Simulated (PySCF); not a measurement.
# Finite-field polarisability of Li⁻ (lithium, charge -1)

[He] 2s2, closed-shell 1S. All numbers are calculated (PySCF 2.14, the non-relativistic Hamiltonian (point nucleus), in def2-TZVPPD (5s4p1d, 22 functions)). Frozen: 1s2. Energy changes in a uniform field (μhartree):

```json
{"axis": "x", "F (au)": "0.0007", "HF": "-98.749", "MP2": "-80.888", "CCSD": "-64.730", "CCSD(T)": "-64.730"}
{"axis": "x", "F (au)": "0.0014", "HF": "-394.359", "MP2": "-323.273", "CCSD": "-258.876", "CCSD(T)": "-258.876"}
```

Problem. Derive α along x at CCSD(T) from the two fields.

Solution. With ΔE = −αF²/2 − γF⁴/24, α = −(16 ΔE(F) − ΔE(2F))/(6F²) = 264.2 bohr³.

Problem. And the mean polarisability at each level?

Solution. HF 403.3, MP2 330.3, CCSD 264.2, CCSD(T) 264.2 bohr³.

The polarisability of an anion needs two sets of diffuse s and p functions; this basis lacks them, so these values show the method and not the converged property.
